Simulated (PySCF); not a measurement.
## Cost of response and excited-state runs on `CC[C](C)(C)[AlH-]1[Cl+][AlH2-][Cl+]1`, C5H14Al2Cl2

Geometry:
```tsv
atom	x (Å)	y (Å)	z (Å)
C1	-1.500	1.914	-0.148
C2	-1.749	0.600	0.579
C3	-0.640	-0.433	0.304
C4	-0.782	-1.569	1.334
C5	-0.811	-1.043	-1.099
Al6	1.087	0.577	0.582
Cl7	2.020	1.337	-1.285
Al8	3.616	-0.130	-1.106
Cl9	2.796	-0.824	0.785
H10	-1.540	1.787	-1.227
H11	-0.502	2.289	0.119
H12	-2.233	2.667	0.136
H13	-1.767	0.803	1.654
H14	-2.729	0.201	0.303
H15	-1.781	-2.007	1.301
H16	-0.610	-1.191	2.343
H17	-0.058	-2.361	1.141
H18	-0.796	-0.273	-1.870
H19	0.006	-1.737	-1.306
H20	-1.752	-1.589	-1.176
H21	1.371	1.633	1.667
H22	4.948	0.604	-0.854
H23	3.400	-1.227	-2.169
```

PySCF with density fitting, on 1 thread of an Arm Neoverse N1, shared host. Command: `OMP_NUM_THREADS=1 python excited_run.py task.json out`

**Question.** How long does this run take, and how much memory?
- excited states, B3LYP/def2-SVP; Tamm-Dancoff; spin-orbit couplings; 8 states; 5 triplets; quadratic response for 4 states

**Answer.** 
| run | level | basis functions | wall time | peak memory (GiB) |
| --- | --- | --- | --- | --- |
| excited states | B3LYP/def2-SVP | 212 | 86 s | 0.92 |

Times from a shared host are rough.
